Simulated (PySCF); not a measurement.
PySCF input file for HOSi, SMILES [OH+]=[Si] (connectivity only; charge and spin as stated), charge +1, multiplicity 1, PBE/def2-TZVPD. Geometry: r2SCAN-D4/def2-TZVPD. The isomer is the one that the SMILES or the coordinates give; other isomers of the formula were not compared.

```python
import numpy as np
from pyscf import gto, scf, dft, lo
from pyscf.data import radii
from pyscf.prop.polarizability import rks as pol

mol = gto.M(
    atom='''
    O     0.00000000    0.00000000   -0.89591755
    Si    0.00000000    0.00000000    0.64502608
    H     0.00000000    0.00000000   -1.86302466
    ''',
    basis='def2-TZVPD',
    charge=1,
    spin=0,
    symmetry=True,
    symmetry_subgroup='C2v',
    max_memory=1600,
    verbose=4,
)
mf = dft.RKS(mol, xc='pbe').density_fit(auxbasis='def2-universal-jkfit')
mf.grids.level = 3
mf.conv_tol = 1e-10
mf.max_cycle = 100
mf.kernel()
mf.analyze()

# [left out here: the lines that compute and print the populations, bond orders and multipoles]
```

It prints:

```
PySCF version 2.14.0

[INPUT] verbose = 4
[INPUT] num. atoms = 3
[INPUT] num. electrons = 22
[INPUT] charge = 1
[INPUT] spin (= nelec alpha-beta = 2S) = 0
[INPUT] symmetry True subgroup C2v
[INPUT] Mole.unit = angstrom
[INPUT] Symbol           X                Y                Z      unit          X                Y                Z       unit  Magmom
[INPUT]  1 O      0.000000000000   0.000000000000  -0.895917550000 AA    0.000000000000   0.000000000000  -1.693038799691 Bohr   0.0
[INPUT]  2 Si     0.000000000000   0.000000000000   0.645026080000 AA    0.000000000000   0.000000000000   1.218922634402 Bohr   0.0
[INPUT]  3 H      0.000000000000   0.000000000000  -1.863024660000 AA    0.000000000000   0.000000000000  -3.520606370711 Bohr   0.0

nuclear repulsion = 45.7933309847562
point group symmetry = Coov, use subgroup C2v
symmetry origin: [0.00000000e+00 0.00000000e+00 4.92972032e-09]
symmetry axis x: [1. 0. 0.]
symmetry axis y: [0. 1. 0.]
symmetry axis z: [0. 0. 1.]
num. orbitals of irrep A1 = 42
num. orbitals of irrep A2 = 8
num. orbitals of irrep B1 = 21
num. orbitals of irrep B2 = 21
number of shells = 34
number of NR pGTOs = 135
number of NR cGTOs = 92
basis = def2-TZVPD
ecp = {}


******** <class 'pyscf.df.df_jk.DFSymAdaptedRKS'> ********
method = DFSymAdaptedRKS
initial guess = minao
damping factor = 0
level_shift factor = 0
DIIS = <class 'pyscf.scf.diis.CDIIS'>
diis_start_cycle = 1
diis_space = 8
diis_damp = 0
SCF conv_tol = 1e-10
SCF conv_tol_grad = None
SCF max_cycles = 100
direct_scf = False
XC library pyscf.dft.libxc version 7.1.2
    S. Lehtola, C. Steigemann, M. J. T. Oliveira, and M. A. L. Marques,  SoftwareX 7, 1–5 (2018)
XC functionals = pbe
    J. P. Perdew, K. Burke, and M. Ernzerhof,  Phys. Rev. Lett. 77, 3865 (1996)
    J. P. Perdew, K. Burke, and M. Ernzerhof,  Phys. Rev. Lett. 78, 1396 (1997)
    J. P. Perdew, K. Burke, and M. Ernzerhof,  Phys. Rev. Lett. 77, 3865 (1996)
    J. P. Perdew, K. Burke, and M. Ernzerhof,  Phys. Rev. Lett. 78, 1396 (1997)
radial grids:
    Treutler-Ahlrichs [JCP 102, 346 (1995); DOI:10.1063/1.469408] (M4) radial grids

becke partition: Becke, JCP 88, 2547 (1988); DOI:10.1063/1.454033
pruning grids: <function nwchem_prune>
grids dens level: 3
symmetrized grids: True
atomic radii adjust function: <function treutler_atomic_radii_adjust>
small_rho_cutoff = 0
Freeze 0 electrons in irreps []
    22 free electrons in irreps A1 A2 B1 B2
Set gradient conv threshold to 1e-05
Initial guess from minao.
tot grids = 43072
init E= -365.248190552342
HOMO (A1) = -0.311693242202267  LUMO (B1) = -0.111218879221423  gap/eV = 5.45519
cycle= 1 E= -364.726483895142  delta_E= 0.522  |g|= 0.837  |ddm|= 1.34
HOMO (B2) = -0.472121767146219  LUMO (B1) = -0.319966603707986  gap/eV = 4.14035
cycle= 2 E= -362.713013842452  delta_E= 2.01  |g|= 2.92  |ddm|= 1.76
HOMO (A1) = -0.559562406296564  LUMO (B2) = -0.347323583829578  gap/eV = 5.77531
cycle= 3 E= -364.842905008229  delta_E= -2.13  |g|= 0.167  |ddm|= 1.46
HOMO (A1) = -0.579293628102199  LUMO (B2) = -0.3579660478459  gap/eV = 6.02263
cycle= 4 E= -364.851422093758  delta_E= -0.00852  |g|= 0.0825  |ddm|= 0.255
HOMO (A1) = -0.571330986664762  LUMO (B2) = -0.35235997601579  gap/eV = 5.95850
cycle= 5 E= -364.85315592307  delta_E= -0.00173  |g|= 0.0179  |ddm|= 0.0593
HOMO (A1) = -0.571780077779472  LUMO (B1) = -0.353166595281597  gap/eV = 5.94878
cycle= 6 E= -364.853224084538  delta_E= -6.82e-05  |g|= 0.00425  |ddm|= 0.0145
HOMO (A1) = -0.571506021388807  LUMO (B2) = -0.352906729195974  gap/eV = 5.94839
cycle= 7 E= -364.853227816273  delta_E= -3.73e-06  |g|= 0.000663  |ddm|= 0.00361
HOMO (A1) = -0.571458353460812  LUMO (B2) = -0.352861905169967  gap/eV = 5.94831
cycle= 8 E= -364.853227898876  delta_E= -8.26e-08  |g|= 8.32e-05  |ddm|= 0.000375
HOMO (A1) = -0.571441937932086  LUMO (B1) = -0.352850921589554  gap/eV = 5.94816
cycle= 9 E= -364.853227900743  delta_E= -1.87e-09  |g|= 1.7e-05  |ddm|= 9.48e-05
HOMO (A1) = -0.571443196340375  LUMO (B2) = -0.352851802894893  gap/eV = 5.94817
cycle= 10 E= -364.853227900793  delta_E= -5.02e-11  |g|= 7.47e-07  |ddm|= 9.48e-06
HOMO (A1) = -0.571443031762527  LUMO (B2) = -0.352851659516334  gap/eV = 5.94817
Extra cycle  E= -364.853227900793  delta_E=    0  |g|= 1.56e-06  |ddm|= 1.37e-06
converged SCF energy = -364.853227900793
**** SCF Summaries ****
Total Energy =                        -364.853227900793399
Nuclear Repulsion Energy =              45.793330984756182
One-electron Energy =                 -589.577792770450742
Two-electron Energy =                  178.931233884901161
Two-electron Coulomb Energy =          208.288951220452986
DFT Exchange-Correlation Energy =      -29.357717335551818
HOMO-LUMO gap [eV] =                     5.948174210832671
Wave-function symmetry = A1
occupancy for each irrep:     A1   A2   B1   B2
                               7    0    2    2
**** MO energy ****
MO #1 (A1 #1), energy= -65.7532129341141 occ= 2
MO #2 (A1 #2), energy= -19.0583788917797 occ= 2
MO #3 (A1 #3), energy= -5.38821678051782 occ= 2
MO #4 (B1 #1), energy= -3.80112379224373 occ= 2
MO #5 (B2 #1), energy= -3.80112379224373 occ= 2
MO #6 (A1 #4), energy= -3.79484892794747 occ= 2
MO #7 (A1 #5), energy= -1.2138656246748 occ= 2
MO #8 (A1 #6), energy= -0.836286975316881 occ= 2
MO #9 (B1 #2), energy= -0.605654830976571 occ= 2
MO #10 (B2 #2), energy= -0.605654830976571 occ= 2
MO #11 (A1 #7), energy= -0.571443031762527 occ= 2
MO #12 (B1 #3), energy= -0.352851659516332 occ= 0
MO #13 (B2 #3), energy= -0.352851659516334 occ= 0
MO #14 (A1 #8), energy= -0.244180089919141 occ= 0
MO #15 (A1 #9), energy= -0.16349612970115 occ= 0
MO #16 (A1 #10), energy= -0.141409078090351 occ= 0
MO #17 (A2 #1), energy= -0.112113396264093 occ= 0
MO #18 (A1 #11), energy= -0.112113289715372 occ= 0
MO #19 (B1 #4), energy= -0.0978520727222563 occ= 0
MO #20 (B2 #4), energy= -0.0978520727222545 occ= 0
MO #21 (B1 #5), energy= -0.062332117497947 occ= 0
MO #22 (B2 #5), energy= -0.0623321174979461 occ= 0
MO #23 (A1 #12), energy= -0.0517688694976712 occ= 0
MO #24 (A1 #13), energy= -0.00351640393495494 occ= 0
MO #25 (A1 #14), energy= 0.0120308204730091 occ= 0
MO #26 (B1 #6), energy= 0.0193233626752463 occ= 0
MO #27 (B2 #6), energy= 0.0193233626752471 occ= 0
MO #28 (A2 #2), energy= 0.0791735103380718 occ= 0
MO #29 (A1 #15), energy= 0.0791737146850529 occ= 0
MO #30 (A1 #16), energy= 0.0876344192716178 occ= 0
MO #31 (B1 #7), energy= 0.114209728645289 occ= 0
MO #32 (B2 #7), energy= 0.114209728645298 occ= 0
MO #33 (B1 #8), energy= 0.132169847787914 occ= 0
MO #34 (B2 #8), energy= 0.132169847787917 occ= 0
MO #35 (A2 #3), energy= 0.168336296257451 occ= 0
MO #36 (A1 #17), energy= 0.168336800013354 occ= 0
MO #37 (A1 #18), energy= 0.173394614933717 occ= 0
MO #38 (A1 #19), energy= 0.237423018852567 occ= 0
MO #39 (A1 #20), energy= 0.301220044241903 occ= 0
MO #40 (A1 #21), energy= 0.343740303964206 occ= 0
MO #41 (B1 #9), energy= 0.390284035420436 occ= 0
MO #42 (B2 #9), energy= 0.390284035420436 occ= 0
MO #43 (B1 #10), energy= 0.456666262146324 occ= 0
MO #44 (B2 #10), energy= 0.456666262146318 occ= 0
MO #45 (A1 #22), energy= 0.59320193525469 occ= 0
MO #46 (B1 #11), energy= 0.699723744495133 occ= 0
MO #47 (B2 #11), energy= 0.699723744495137 occ= 0
MO #48 (A1 #23), energy= 0.709638109711193 occ= 0
MO #49 (B1 #12), energy= 0.731448838098928 occ= 0
MO #50 (B2 #12), energy= 0.731448838098935 occ= 0
MO #51 (A2 #4), energy= 0.733917973219805 occ= 0
MO #52 (A1 #24), energy= 0.733918776951304 occ= 0
MO #53 (A2 #5), energy= 0.798536822139892 occ= 0
MO #54 (A1 #25), energy= 0.798536982477927 occ= 0
MO #55 (A1 #26), energy= 0.814258687399826 occ= 0
MO #56 (A1 #27), energy= 0.888272456676802 occ= 0
MO #57 (B1 #13), energy= 0.898394591003651 occ= 0
MO #58 (B2 #13), energy= 0.898394591003652 occ= 0
MO #59 (A1 #28), energy= 1.10925889650291 occ= 0
MO #60 (B1 #14), energy= 1.24308435507921 occ= 0
MO #61 (B2 #14), energy= 1.2430843550792 occ= 0
MO #62 (A2 #6), energy= 1.38345494964843 occ= 0
MO #63 (A1 #29), energy= 1.38345564544123 occ= 0
MO #64 (A1 #30), energy= 1.39494770627569 occ= 0
MO #65 (B1 #15), energy= 1.41740492312047 occ= 0
MO #66 (B2 #15), energy= 1.41740492312047 occ= 0
MO #67 (A1 #31), energy= 1.80598633747611 occ= 0
MO #68 (B1 #16), energy= 2.15650885639399 occ= 0
MO #69 (B2 #16), energy= 2.15650885639399 occ= 0
MO #70 (B1 #17), energy= 2.43458691911248 occ= 0
MO #71 (B2 #17), energy= 2.43458691911247 occ= 0
MO #72 (A1 #32), energy= 2.46879537023111 occ= 0
MO #73 (A1 #33), energy= 2.83184743221108 occ= 0
MO #74 (A1 #34), energy= 3.29354216671811 occ= 0
MO #75 (A1 #35), energy= 3.72937112123201 occ= 0
MO #76 (B1 #18), energy= 4.70813575600331 occ= 0
MO #77 (B2 #18), energy= 4.70813575600331 occ= 0
MO #78 (A1 #36), energy= 4.72958638662766 occ= 0
MO #79 (A2 #7), energy= 4.72958643069942 occ= 0
MO #80 (B1 #19), energy= 5.0373920182995 occ= 0
MO #81 (B2 #19), energy= 5.0373920182995 occ= 0
MO #82 (B1 #20), energy= 5.78109581317064 occ= 0
MO #83 (B2 #20), energy= 5.78109581317061 occ= 0
MO #84 (A1 #37), energy= 5.94271703026813 occ= 0
MO #85 (A2 #8), energy= 5.94272897308749 occ= 0
MO #86 (A1 #38), energy= 5.98518212507349 occ= 0
MO #87 (A1 #39), energy= 6.20387732549557 occ= 0
MO #88 (B1 #21), energy= 6.22936241752454 occ= 0
MO #89 (B2 #21), energy= 6.22936241752454 occ= 0
MO #90 (A1 #40), energy= 6.85130305727026 occ= 0
MO #91 (A1 #41), energy= 10.4931908014053 occ= 0
MO #92 (A1 #42), energy= 43.295041290381 occ= 0
 ** Mulliken pop on meta-lowdin orthogonal AOs  **
 ** Mulliken pop  **
pop of  0 O 1s            1.99993
pop of  0 O 2s            1.54722
pop of  0 O 3s            0.00149
pop of  0 O 4s            0.00181
pop of  0 O 5s            0.00052
pop of  0 O 6s            0.00003
pop of  0 O 2px           1.74899
pop of  0 O 2py           1.74899
pop of  0 O 2pz           1.48134
pop of  0 O 3px           0.00005
pop of  0 O 3py           0.00005
pop of  0 O 3pz           0.00343
pop of  0 O 4px           0.00171
pop of  0 O 4py           0.00171
pop of  0 O 4pz           0.00187
pop of  0 O 5px           0.00106
pop of  0 O 5py           0.00106
pop of  0 O 5pz           0.00109
pop of  0 O 3dxy          0.00000
pop of  0 O 3dyz          0.00102
pop of  0 O 3dz^2         0.00468
pop of  0 O 3dxz          0.00102
pop of  0 O 3dx2-y2       0.00000
pop of  0 O 4dxy          0.00000
pop of  0 O 4dyz          0.00021
pop of  0 O 4dz^2         0.00068
pop of  0 O 4dxz          0.00021
pop of  0 O 4dx2-y2       0.00000
pop of  0 O 5dxy          0.00000
pop of  0 O 5dyz          0.00014
pop of  0 O 5dz^2         0.00101
pop of  0 O 5dxz          0.00014
pop of  0 O 5dx2-y2       0.00000
pop of  0 O 4f-3          0.00000
pop of  0 O 4f-2          0.00000
pop of  0 O 4f-1          0.00062
pop of  0 O 4f+0          0.00188
pop of  0 O 4f+1          0.00062
pop of  0 O 4f+2          0.00000
pop of  0 O 4f+3          0.00000
pop of  1 Si 1s           1.99998
pop of  1 Si 2s           1.99955
pop of  1 Si 3s           1.80128
pop of  1 Si 4s           0.00392
pop of  1 Si 5s           0.00156
pop of  1 Si 6s           0.00031
pop of  1 Si 2px          1.99977
pop of  1 Si 2py          1.99977
pop of  1 Si 2pz          1.99982
pop of  1 Si 3px          0.22688
pop of  1 Si 3py          0.22688
pop of  1 Si 3pz          0.55519
pop of  1 Si 4px          0.00630
pop of  1 Si 4py          0.00630
pop of  1 Si 4pz          0.00803
pop of  1 Si 5px          0.00018
pop of  1 Si 5py          0.00018
pop of  1 Si 5pz          0.00305
pop of  1 Si 6px          0.00002
pop of  1 Si 6py          0.00002
pop of  1 Si 6pz          0.00043
pop of  1 Si 3dxy         0.00000
pop of  1 Si 3dyz         0.01048
pop of  1 Si 3dz^2        0.01000
pop of  1 Si 3dxz         0.01048
pop of  1 Si 3dx2-y2      0.00000
pop of  1 Si 4dxy         0.00000
pop of  1 Si 4dyz         0.00134
pop of  1 Si 4dz^2        0.00077
pop of  1 Si 4dxz         0.00134
pop of  1 Si 4dx2-y2      0.00000
pop of  1 Si 5dxy         0.00000
pop of  1 Si 5dyz         0.00033
pop of  1 Si 5dz^2        0.00155
pop of  1 Si 5dxz         0.00033
pop of  1 Si 5dx2-y2      0.00000
pop of  1 Si 4f-3         0.00000
pop of  1 Si 4f-2         0.00000
pop of  1 Si 4f-1         0.00021
pop of  1 Si 4f+0         0.00035
pop of  1 Si 4f+1         0.00021
pop of  1 Si 4f+2         0.00000
pop of  1 Si 4f+3         0.00000
pop of  2 H 1s            0.55012
pop of  2 H 2s            0.00745
pop of  2 H 3s            0.00772
pop of  2 H 2px           0.00037
pop of  2 H 2py           0.00037
pop of  2 H 2pz           0.00089
pop of  2 H 3px           0.00031
pop of  2 H 3py           0.00031
pop of  2 H 3pz           0.00104
 [note: PySCF takes these on meta-Lowdin orbitals]
 ** Mulliken atomic charges  **
charge of    0O =     -0.55460
charge of    1Si =      1.12317
charge of    2H =      0.43143

WARN: System has nonzero charge 1; the dipole moment is origin-dependent.
Location of origin: [0. 0. 0.]

Dipole moment(X, Y, Z, Debye):  0.00000,  0.00000,  0.13845
Mulliken charges [-0.0839  0.6841  0.3997] spin [0. 0. 0.]
lowdin charges [-0.2347  1.1231  0.1116] spin [0. 0. 0.]
meta_lowdin charges [-0.5546  1.1232  0.4314] spin [0. 0. 0.]
IAO charges [-0.6188  1.1681  0.4507] spin [0. 0. 0.]
bond order O1-Si2: Mayer 1.711, Wiberg (Lowdin) 2.741
bond order O1-H3: Mayer 0.784, Wiberg (Lowdin) 1.162
bond order Si2-H3: Mayer 0.062, Wiberg (Lowdin) 0.188
dipole / D [0.     0.     0.1384] traceless quadrupole (Buckingham) / D A [[-3.6432  0.      0.    ]
 [ 0.     -3.6432  0.    ]
 [ 0.      0.      7.2865]]
ESP charges [-0.4451  0.9377  0.5074]
Isotropic polarizability 23.3760787365
Polarizability anisotropy 6.50733877263
```

The run converged.
